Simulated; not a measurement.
A set of 12 reactions (group exchange), with CCSD(T)/CBS values in kJ/mol:

| reaction | ΔE |
| --- | --- |
| `NC[SiH2]O` + `NC[CH2][ZnH]` → `O[SiH2][CH2][ZnH]` + `NCCN` | -37.7 |
| `OC([SiH3])Cl` + `O[SiH3]` → `O[SiH2]C(O)[SiH3]` + HCl | -44.1 |
| `[AlH2][O]CS[SiH3]` + `[SiH3][SiH3]` → `[AlH2][O]C[SiH2][SiH3]` + `[SiH3]S` | 1.5 |
| `C[Si](O)(F)[SiH3]` + `BC(C)=S` → `B[Si](C)(F)[SiH3]` + `CC(O)=S` | 174.4 |
| `CB(S)C(N)F` + `OCF` → `CBS` + `NC(F)OCF` | 28.7 |
| `N[B]([GeH3])CF` + `C=COC=O` → `C=CB(N)CF` + `O=C[O][GeH3]` | -122.4 |
| `F[Si]1([SiH3])C[SiH2]1` + `OC(O)(O)F` → `O[Si]1(F)C[SiH2]1` + `OC(O)(F)[SiH3]` | -105.8 |
| `CC(=N)Cl` + CH₃OH → `N=C(Cl)CO` + CH₄ | -20.4 |
| `C=CSBO` + `BS` → `OBBS` + `C=CS` | 92.5 |
| `CO[AsH2]` + `N[SiH](C=O)CO` → `N[SiH]([AsH2])C=O` + `COCO` | -41.0 |
| `O=C[SiH]1NCN1` + `CS[SiH3]` → `[SiH3][SiH]1NCN1` + `CSC=O` | 27.3 |
| `[F][Al]([F])[O][SiH3]` + `C=C=O` → `O=C=C[SiH3]` + `[OH][Al]([F])[F]` | 75.8 |

Gas-phase electronic energies from the program, PBE0-D4/def2-TZVP geometries. CCSD(T)/CBS adds triple-zeta CCSD(T) − MP2 to the extrapolated MP2 energy (def2 sets, frozen cores). This one scheme is used for every species. DFT in def2-TZVPP. B3LYP here is the variant with VWN-RPA as its local correlation; programs differ in this. For As, Ge outer-core shells are correlated without core-valence functions, which leaves a few kJ/mol of doubt a bond. Scalar relativity is left out up to krypton. Each species was taken in one conformer, which may not be the lowest. Close contacts that the SMILES don't draw, and that count in the energies: Zn···N 2.48 Å in `NC[CH2][ZnH]`; S···Al 2.50 Å in `[AlH2][O]CS[SiH3]`; S···B 2.13 Å in `BC(C)=S`; H···Si 1.64 Å in `F[Si]1([SiH3])C[SiH2]1`.

(1) Give the mean, mean absolute and largest difference (level minus CCSD(T)/CBS, kJ/mol) for: r2SCAN-D4, B3LYP-D4, B2PLYP, PBE, r2SCAN, PBE0, B3LYP, MP2/def2-TZVPP, SCS-MP2/def2-TZVPP, CCSD/def2-TZVPP, CCSD(T)/def2-TZVPP, HF/def2-QZVPP, MP2/def2-QZVPP, SCS-MP2/def2-QZVPP. (Estimate.)

The largest T1 diagnostic in the set is 0.019, for `BC(C)=S` (customary mark 0.02).

CCSD(T)/CBS is a level of theory with its own doubt, and the functionals carry their triple-zeta basis error, so these figures describe this set and don't rank the functionals.

Answers

(1) Computed: 
```
             level  mean  mean absolute  largest
         r2SCAN-D4  -1.3            6.2    -20.1
          B3LYP-D4  -0.5            3.7    -10.2
            B2PLYP  -1.1            3.8     -8.2
               PBE  -1.0           10.8    -27.5
            r2SCAN  -1.4            6.1    -20.1
              PBE0  -1.1            8.1     20.1
             B3LYP  -1.8            6.4    -13.3
    MP2/def2-TZVPP   0.1            3.2      9.8
SCS-MP2/def2-TZVPP  -0.2            4.4    -10.4
   CCSD/def2-TZVPP  -1.1            3.6     -7.7
CCSD(T)/def2-TZVPP  -0.4            2.3      8.4
     HF/def2-QZVPP  -4.0           15.5    -25.7
    MP2/def2-QZVPP   0.3            4.1     12.1
SCS-MP2/def2-QZVPP  -0.1            5.0    -14.0
```

Wall-clock times of runs on species here (2 to 14 atoms): PBE0-D4/def2-TZVPP single point (48 runs), 0.2 to 7.5 s each on 2 to 4 threads, plus one NVIDIA H100 GPU for 2 of the runs; B3LYP-D4/def2-TZVPP single point (48 runs), 0.25 to 9 s each on 2 to 4 threads, plus one NVIDIA H100 GPU for 2 of the runs; MP2/def2-QZVPP single point (39 runs), 4.3 to 39 s each on 2 to 4 threads, plus one NVIDIA H100 GPU for 2 of the runs; PBE0-D4/def2-TZVP relaxation (48 runs), 0.65 s to 3.8 min each on 2 to 4 threads, plus one NVIDIA H100 GPU for 2 of the runs; CCSD(T)/def2-TZVPP single point (46 runs), 0.25 s to 17 min each on 2 to 4 threads, plus one NVIDIA H100 GPU for 4 of the runs; PBE0-D4/def2-TZVP vibrational analysis (32 runs), 1.5 s to 3.8 min each on 2 to 4 threads. They ran on various AMD EPYC, Arm Neoverse and Intel Xeon processors (where recorded). Some hosts and some GPUs were shared, and the program was a development build.
